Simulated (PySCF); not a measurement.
# Telling isomers of C5H14OSi2 apart by NMR

Theory: GFN2-xTB geometry, NMR shieldings at PBE0/pcSseg-1/GIAO, in PySCF 2.14.0 with density-fitted response routines (no solvent, relativity neglected, a single conformation, fast rotation and ring inversion assumed for equivalent nuclei).

Referencing at the same level of theory: TMS for $^{1}$H, $^{13}$C. Where no couplings were computed, multiplicities follow the n + 1 count of equivalent neighbours, and m marks all less simple cases (inequivalent or close neighbours, rings, F or P nearby). Shifts are as computed. Against solution values, carbons near 30 ppm lie about +3 ppm off and those near 130 ppm about +5 ppm. Of 1211 compounds with measured shifts, 218 miss one by over three times the rms of a fit or turn the order of signals round; such compounds aren't used in these exercises.

(1) Tabulate the signals of `C=CC[Si](C)(C)O[SiH3]`, `CC(C)OC1[SiH2]C[SiH2]1` and their relative energies.

(2) What is the quickest way to tell C=CC[Si](C)(C)O[SiH3] from CC(C)OC1[SiH2]C[SiH2]1?

Answers

(1) 
| SMILES | carbon types | δC | δH | E rel. (kcal/mol) |
| --- | --- | --- | --- | --- |
| C=CC[Si](C)(C)O[SiH3] | 1×CH 2×CH2 2×CH3 | 143.8, 121.2, 31.4, 1.3 | 6.23 (m, 1H), 5.43 (m, 1H), 5.31 (m, 1H), 5.10 (s, 3H), 1.73 (d, 2H), 0.10 (s, 6H) | 0.0 |
| CC(C)OC1[SiH2]C[SiH2]1 | 2×CH 1×CH2 2×CH3 | 78.6, 70.7, 23.4, -11.1 | 5.00 (m, 2H), 4.87 (m, 2H), 4.44 (m, 1H), 2.85 (sept, 1H), 1.09 (d, 6H), 0.64 (m, 1H), 0.42 (m, 1H) | 66.6 |

Energies are electronic energies at PBE0/pcSseg-1 on these geometries, without zero-point or thermal terms, each for the one conformer computed, which needn't be the lowest.

(2) Both give the same number of carbon signals, but DEPT or the intensities differ. The first has an alkene CH at 143.8 ppm, the second an sp3 CH bonded to O at 78.6 ppm. In the proton spectra the most deshielded non-exchanging signals are 6.23 (m, 1H) and 5.00 (m, 2H).

Cost: of two timed runs behind this (PBE0/pcSseg-1 NMR shielding; inputs of 22 atoms), the shorter took 69 s of wall time and the longer 83 s, on one thread of Arm Neoverse N1. The hosts were shared, so the times are rough.
